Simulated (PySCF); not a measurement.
## $^{29}$Si chemical shifts

[PySCF 2.14.0 with density-fitted response routines: structure optimised with GFN2-xTB; PBE0/pcSseg-1 with gauge-including orbitals; no solvent model; fast rotation and ring inversion assumed for equivalent nuclei; non-relativistic; one conformer]

Shieldings were converted by a linear fit to measured shifts: $^{29}$Si: δ = 279.94 − 0.822σ (rms 8.9 ppm, 72 shifts, 25.8 ppm with the 6 outliers that the fit left out vs TMS, solution or neat liquid). A few per cent of atoms miss by over 2 rms, more outside the fitted compound classes.

**Question.** Give the $^{29}$Si shifts of `C1CO[SiH2]OC1`, `[SiH3]/C=P/N([SiH3])[SiH3]`.

**Answer.** 
```tsv
compound	environment	δ (ppm)
C1CO[SiH2]OC1	silicon bonded to 2 O, 2 H, in a 6-membered ring	-33.9
[SiH3:1]/[CH:2]=[P:3]/[N:4]([SiH3:5])[SiH3:6]	Si5/6: silicon bonded to N, 3 H (×2)	-47.2
[SiH3:1]/[CH:2]=[P:3]/[N:4]([SiH3:5])[SiH3:6]	Si1: silicon bonded to C, 3 H	-74.6
```

**Question.** Order these by $^{29}$Si shift, lowest first.
A. CCOC(=O)[SiH3]
B. C1=C[SiH2]C(c2ccncc2)=C1
C. C=CO[Si@H](C)O
D. C1CO[SiH2]OC1

**Answer.** A (-77.9 ppm, silicon bonded to C, 3 H), B (-46.8 ppm, silicon bonded to 2 C, 2 H, in a 5-membered ring), D (-33.9 ppm, silicon bonded to 2 O, 2 H, in a 6-membered ring), C (-24.7 ppm, silicon bonded to C, 2 O, H).

Time and hardware: 6 timed runs behind this (PBE0/pcSseg-1 NMR shielding; inputs of 14 to 20 atoms) needed 12 s to 3.2 min of wall time each (median 18 s), on one thread of various Arm Neoverse and Intel Xeon processors (where recorded). Some hosts were shared with other jobs.
